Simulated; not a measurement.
Harmonic frequencies (cm⁻¹) at PBE0-D4/def2-TZVP from the program: 32, 92, 180, 220, 362, 463, 500, 571, 704, 811, 885, 932, 945, 995, 1091, 1159, 1178, 1278, 1348, 1463, 1529, 2208, 2213, 2215, 2596, 3064, 3139.

Each molecule was computed in one conformer, which needn't be the lowest.

Q: Which molecule is it?
A. `CB(F)O[SiH3]`
B. `B[SiH](F)OC`
C. `FCOB[SiH3]`
D. `B[SiH2]C(O)F`

A: C.

Wall-clock times of runs on species here: PBE0-D4/def2-TZVP vibrational analysis (4 runs), 2 to 2.7 min each. They ran on 4 threads of various AMD EPYC and Arm Neoverse processors (where recorded). Some shared hosts; development build.
